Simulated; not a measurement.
C$_{3}$H$_{12}$FN$_{3}$Ti (`C[NH][Ti]([F])([NH]C)[NH]C`). Total charge 0; spin multiplicity 1. Correlated methods include outer-core shells of Ti, which these sets cover unevenly. Scalar relativity is left out up to krypton.

```xyz
20

C    -1.825   -0.273   -1.861
N    -0.932   -0.694   -0.806
Ti    0.578    0.283   -0.257
F     1.512    0.920   -1.652
N    -0.038    1.667    0.857
C    -1.306    1.936    1.493
N     1.596   -0.887    0.806
C     2.443   -1.924    0.261
H    -1.825   -0.965   -2.712
H    -1.518    0.705   -2.245
H    -2.860   -0.169   -1.511
H    -1.155   -1.609   -0.441
H     0.610    2.440    0.975
H    -1.990    1.108    1.303
H    -1.207    2.040    2.581
H    -1.777    2.852    1.114
H     1.676   -0.799    1.809
H     2.163   -2.920    0.627
H     2.352   -1.947   -0.830
H     3.503   -1.764    0.490
```

Task: Give the diagnostics of a CCSD(T)/def2-TZVPP run (frozen core). (An estimate is asked.)

Result: the program gave: T1 = 0.0224, largest single amplitude 0.055, largest double 0.024, (T) share of the correlation energy 4.5 %, 14 CCSD cycles. The RHF solution is stable towards an unrestricted one. T1 lies over the customary mark of 0.02 for closed shells; compounds of d metals often pass it without a breakdown.
